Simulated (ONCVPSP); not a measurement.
**silicon: ONCV pseudisation with LDA (Perdew-Wang 92), scalar-relativistic reference atom.**

```
Element                 : silicon (Si)
Generator               : ONCVPSP 4.0.1
Type                    : optimised norm-conserving Vanderbilt (ONCV)
Functional              : LDA (Perdew-Wang 92)
Relativity              : scalar-relativistic
Frozen core             : [Ne]
Valence charge          : 4
Reference configuration : 3s1.75 3p2.25
Partial waves           : 3s: rc 1.30 bohr, ncon 4, nbas 9, qcut 6.5 1/bohr, 2 projectors, debl 3.1 Ha; 3p: rc 1.70 bohr, ncon 4, nbas 9, qcut 4.8 1/bohr, 2 projectors, debl 2.6 Ha
Local potential         : polynomial inside 1.15 bohr (lpopt 5, dvloc0 0 Ha)
Core correction         : Teter function, fcfact 2.25, rcfact 1.25
```

**Question.** Does the generator finish with these settings?

**Answer.** No. ONCVPSP 4.0.1 stopped with "optimize: ERROR ps0norm > uunorm, code will stop": the continuity conditions at rc already need more norm inside rc than the all-electron wave has, so norm conservation cannot be met. It happened in the s channel.

Cost: the ONCVPSP run behind this lasted 0.81 s of wall time on one thread (processor not recorded).
